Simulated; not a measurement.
Relaxing a trial structure of C2HGeN+

The starting geometry of this gas-phase doublet was optimised with GFN2-xTB.

```yaml
atoms:
  - { symbol: C, position_ang: [0.5888, 0.5014, -0.3618] }
  - { symbol: C, position_ang: [-0.2006, -0.2941, 0.3228] }
  - { symbol: Ge, position_ang: [-0.8010, 1.6702, 0.9517] }
  - { symbol: N, position_ang: [-1.1125, -0.3618, 1.1494] }
  - { symbol: H, position_ang: [1.3855, 0.4294, -1.0872] }
```

**Question.** Predict what becomes of its bonds when it is optimised with B3LYP-D3(BJ)/6-311G**.

**Answer.** It rearranges, giving a structure given below by its coordinates. Contacts that open: C2–Ge3 (2.15 → 2.84 Å), Ge3–N4 (2.07 → 3.79 Å). Contacts that close: C1–Ge3 (2.24 → 1.94 Å).

The energy falls by 0.29 eV over 17 steps:

```csv
step,E − E(last) (eV)
1,0.288
3,0.156
5,0.093
6,0.083
8,0.069
10,0.064
12,0.051
13,0.013
15,0.001
17,0.000
```

Final geometry (Å):

```xyz
5

C     0.3029    0.6996   -0.0893
C    -0.3122   -0.4218    0.4181
Ge   -0.3458    2.4114    0.5580
N    -0.8927   -1.3193    0.9032
H     1.1081    0.5754   -0.8152
```

Frequencies at the end are all real (lowest 82 cm⁻¹). Open shells are spin-unrestricted. Run with an electronic-structure code, 63 s on 2 threads of Arm Neoverse V1, with other jobs on the host.
